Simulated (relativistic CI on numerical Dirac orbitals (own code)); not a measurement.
Judd-Ofelt analysis for Md6+

Computed by Dirac-Coulomb-Breit CI, separate exchange-only KLI orbitals for each configuration, a model potential for QED, valence Slater integrals scaled by 0.8 (own radial code, finite nucleus).

Configuration 5f⁹ alone, in intermediate coupling. Take Ω₂ = 6.37, Ω₄ = 4.62, Ω₆ = 3.34 (10⁻²⁰ cm²) and refractive index n = 1.72 as given. A_ED = 64π⁴e²ν³ n(n² + 2)²/[27h(2J + 1)] Σ Ω_λ |U^λ|², in Gaussian units with ν in cm⁻¹, and A_MD is n³ times the free-ion magnetic-dipole rate; a dash marks a rate that is forbidden or under 2 % of the level's free-ion decay.

Emitting level ⁶H°13/2 at 13332 cm⁻¹ (radiative decay alone: multiphonon quenching in a host is left out, and the level can lie too high or too low):

```csv
To,ν (cm⁻¹),U² squared,U⁴ squared,U⁶ squared,Free-ion A(M1) (s⁻¹)
⁶H°15/2,13332,0.1821,0.3371,0.4402,98.2
⁴F°9/2,4947,0.1442,0.0184,0.2787,-
⁴G°11/2,3893,0.0000,0.5010,0.2225,-
```

Question: Give the rates, branching ratios and the radiative lifetime.

Answer: The rates are:

```tsv
To	λ (nm)	A_ED (s⁻¹)	A_MD (s⁻¹)	β (%)
⁶H°15/2	750	2410	500	96.7
⁴F°9/2	2021	56.9	0	1.9
⁴G°11/2	2568	43.8	0	1.5
```

τ_rad = 3.32e-04 s. Computed level positions enter as ν³, so measured ones would change the rates. For the strongest line (750 nm) and an assumed effective width Δλ = 17 nm (300 cm⁻¹), the Füchtbauer-Ladenburg formula σ = λ⁴A/(8πcn²Δλ) gives a peak emission cross-section of 2.4 × 10⁻²⁰ cm².

The run behind this needed 0.15 s on one thread (processor not recorded).
